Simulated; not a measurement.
Reactions of CH6NPSi, SMILES `C[SiH]1NP1`.

Program: an electronic-structure code. Geometries: PBE0-D4/def2-TZVP. ΔE: electronic, gas phase. CBS: MP2 limit from def2 TZ/QZ plus the TZ coupled-cluster correction, frozen cores. Functionals use def2-TZVPP. For Ge outer-core shells are correlated without core-valence functions, which leaves a few kJ/mol of doubt a bond. Scalar relativity is left out up to krypton. One conformer a species, not always the lowest.

```tsv
reaction	CCSD(T)/CBS(def2) (eV)
`C[SiH]1NP1` + `NC1O[SiH2]1` → `N1[SiH2]P1` + `C[Si@H]1O[C@@H]1N`	?
`C[SiH]1NP1` + `O[SiH2][GeH3]` → `CO[SiH2][GeH3]` + `N1[SiH2]P1`	1.10
`C[SiH]1NP1` + `C[Si](N)(Cl)Cl` → `N[SiH]1NP1` + `C[Si](C)(Cl)Cl`	-0.02
`C[SiH]1NP1` + `CC(N)S` → `CSC(C)N` + `N1[SiH2]P1`	0.45
```

Q: Fill in the missing values. (An estimate is asked.)

A: the program gave: `C[SiH]1NP1` + `NC1O[SiH2]1` → `N1[SiH2]P1` + `C[Si@H]1O[C@@H]1N`: -0.02 eV.

Largest T1 diagnostic: 0.015, for `N1[SiH2]P1`.

Wall-clock times of runs on species here: CCSD(T)/def2-TZVPP single point (11 runs), 20 s to 7.8 min each. They ran on 2 to 4 threads of Arm Neoverse N1 or Arm Neoverse V1 (where recorded). Some shared hosts; development build.
